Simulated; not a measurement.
No XLI, 62 electrons, occupied as [Kr] 4d10 4f14 5s1.5 5f0.5 (fractional occupations, a model configuration). Calculated with a radial shooting solver on a logarithmic mesh with Libxc functionals: scalar-relativistic Kohn-Sham, PBE, spin-polarised, spherical densities, point nucleus; open shells are filled with parallel spins first (spin-orbit coupling, left out, can overturn this in heavy ions).

Local quantities along the radius. ELF = 1/(1 + alpha^2) is the electron localisation function; alpha = (tau - tau_W)/tau_unif compares the Pauli kinetic energy density with that of the uniform gas (summed over spins). tau is taken from the large components.

```
   r/bohr * ELF (the largest magnitude, 1, reaches the edge; | marks zero)
0.0005603 |                                                      *
0.0007295 |                                                      *
0.0009499 |                                                      *
 0.001237 |                                                      *
 0.001598 |                                                      *
 0.002081 |                                                      *
 0.002709 |                                                      *
 0.003528 |                                                      *
 0.004557 |                                                     *
 0.005934 |                                                    *
 0.007726 |                                                *
  0.01006 |                                     *
   0.0131 |                      *
  0.01692 |                 *
  0.02204 |                         *
  0.02869 |                                     *
  0.03736 |                                        *
  0.04826 |                               *
  0.06284 |                  *
  0.08183 |                          *
   0.1066 |                                     *
   0.1376 |                              *
   0.1792 |                 *
   0.2334 |                                *
   0.3039 |                                      *
   0.3925 |                             *
   0.5111 |            *
   0.6656 |    *
   0.8667 |*
    1.119 *
    1.458 *
```

On this mesh the ELF has minima near r = 0.017, 0.063, 0.18 bohr, which separate the shells, and maxima near 0.037 (0.75), 0.11 (0.70), 0.30 (0.72).

Timing: the calculation behind this took 0.37 s on one thread (processor not recorded).
